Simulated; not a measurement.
`C=CC[SiH](OC)OC` + `ClBCl` → `C=CCB(Cl)Cl` + `CO[SiH2]OC`  (formal exchange of groups at a C–Si bond)

Calculated with an electronic-structure code (gas phase, PBE0-D4/def2-TZVP geometries, no zero-point term in ΔE). CCSD(T)/CBS is the MP2 limit (def2-TZVPP, def2-QZVPP) plus CCSD(T) − MP2 in def2-TZVPP, frozen cores. This one scheme is used for every species. Functionals use def2-TZVPP. HSE06 is defined as in plane-wave codes. Each species was taken in one conformer, which may not be the lowest.

`C=CC[SiH](OC)OC`:

Cartesian coordinates in Å:
```
C 2.801 1.516 0.306
C 2.256 0.322 0.104
C 1.349 -0.039 -1.021
Si -0.430 -0.021 -0.453
O -0.655 -0.897 0.913
C -0.672 -0.385 2.223
O -1.307 -0.691 -1.657
C -2.704 -0.867 -1.593
H 2.647 2.335 -0.390
H 3.426 1.712 1.168
H 2.442 -0.465 0.833
H 1.446 0.665 -1.852
H 1.567 -1.041 -1.404
H -0.884 1.371 -0.164
H -1.024 0.653 2.250
H 0.328 -0.419 2.667
H -1.343 -0.996 2.830
H -3.221 0.081 -1.404
H -2.976 -1.576 -0.805
H -3.044 -1.260 -2.552
```

`ClBCl`:

Z-matrix (Å, degrees):
```
B
Cl 1 1.734
Cl 1 1.734 2 120.7
H 1 1.187 2 119.7 3 180.0
```

`C=CCB(Cl)Cl`:

```xyz
11

C     1.337    0.290    1.212
C     0.162    0.571    0.665
C    -0.768   -0.449    0.071
B    -0.702   -0.292   -1.484
Cl    0.219   -1.402   -2.470
Cl   -1.501    1.049   -2.276
H     1.974    1.072    1.607
H     1.700   -0.730    1.288
H    -0.162    1.606    0.598
H    -1.790   -0.261    0.416
H    -0.471   -1.454    0.374
```

`CO[SiH2]OC`:

```xyz
13

C    -1.298    1.169   -1.231
O    -1.219   -0.122   -0.669
Si    0.164   -0.993   -0.599
O     1.296   -0.344    0.388
C     1.146   -0.248    1.787
H    -0.776    1.224   -2.193
H    -2.350    1.409   -1.394
H    -0.868    1.919   -0.560
H    -0.261   -2.321   -0.096
H     0.817   -1.035   -1.930
H     2.122   -0.034    2.224
H     0.770   -1.184    2.218
H     0.457    0.559    2.056
```

```csv
level,ΔE (kJ/mol)
BLYP-D4,-1.9
PBE,-4.1
PBE0,-3.6
HSE06,-3.6
BHLYP,-3.2
HF/def2-TZVPP,-4.8
CCSD(T)/def2-TZVPP,-3.1
HF/def2-QZVPP,-4.6
```

**Question.** What does CCSD(T)/CBS give? (An estimate is asked.)

**Answer.** The program gave: -3.0 kJ/mol. The listed levels differ from it by 1.1, -1.1, -0.6, -0.6, -0.2, -1.8, -0.1, -1.6 kJ/mol.

Largest T1 diagnostic among the species: 0.012.

At CCSD(T), def2-SVP lies −9.2 kJ/mol from the extrapolated value and def2-TZVPP −0.1 kJ/mol. Leaving LDA and LC-ωPBE aside and taking each functional with its dispersion term where it has one, the values, not all of them listed here, spread over 2.9 kJ/mol, from PBE-QIDH to BHLYP-D4.

CCSD(T)/CBS has its own doubt, a few kJ/mol and more with outer-core shells, so smaller differences from it don't rank the levels.

Wall-clock times of runs on species here (4 to 20 atoms): BLYP-D4/def2-TZVPP single point (4 runs), 0.85 to 8 s each on 2 to 4 threads, plus one NVIDIA H100 GPU for one of the runs; PBE0-D4/def2-TZVPP single point (4 runs), 1.1 to 9.5 s each on 2 to 4 threads, plus one NVIDIA H100 GPU for one of the runs; CCSD(T)/def2-QZVPP single point, 5 s on one NVIDIA H100 GPU, with 2 threads; CCSD(T)/def2-SVP single point (4 runs), 0.61 to 11 s each on 2 to 4 threads, plus one NVIDIA H100 GPU for one of the runs; PBE0-D4/def2-TZVP relaxation (4 runs), 8 to 71 s each on 2 to 4 threads, plus one NVIDIA H100 GPU for one of the runs; PBE0-D4/def2-TZVP vibrational analysis (3 runs), 13 s to 3.4 min each on 2 to 4 threads. They ran on various AMD EPYC, Arm Neoverse and Intel Xeon processors (where recorded). Some hosts and some GPUs were shared with other jobs. The program was a development build.
